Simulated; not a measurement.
Input:

```yaml
crystal:
  periodic: [false, false, false]
  atoms:
    - { symbol: Mo, position_ang: [0.0, 0.0, 0.0] }
    - { symbol: F, position_ang: [0.0, 0.0, 2.12] }
    - { symbol: F, position_ang: [1.77, 0.0, 0.0] }
    - { symbol: Cl, position_ang: [0.0, 2.31, 0.0] }
    - { symbol: F, position_ang: [-1.77, 0.0, 0.0] }
    - { symbol: Cl, position_ang: [0.0, -2.31, 0.0] }
    - { symbol: F, position_ang: [0.0, 0.0, -1.77] }
    - { symbol: O, position_ang: [1.4148, -1.4833, 0.6811] }
    - { symbol: H, position_ang: [0.9624, -2.3852, 0.7258] }
    - { symbol: H, position_ang: [0.8493, -0.8904, 1.806] }
basis:
  gaussian: { orbitals: def2-SVP }
hamiltonian:
  xc: hf
relax:
  f_tol: 0.15
  max_steps: 25
  restrain:
    - { distance: [0, 7], at: 1.86, k: 30.0 }
    - { distance: [9, 1], at: 0.92, k: 30.0 }
    - { distance: [0, 1], at: 2.97, k: 30.0 }
    - { distance: [9, 7], at: 2.21, k: 30.0 }
output:
  orbitals: {}
```

Run as:

```bash
$ dft run input.yaml --threads 4 --pin off --max-ram 5120MiB --backend cpu --events-out ev --progress --plain --runs-dir out
```

Hardware: 4 threads of Arm Neoverse V2, on a shared host.

Q: Roughly how long does this run take, and how much memory?

A: 54 s, with a peak of 0.5 GiB, for 15 ionic steps.
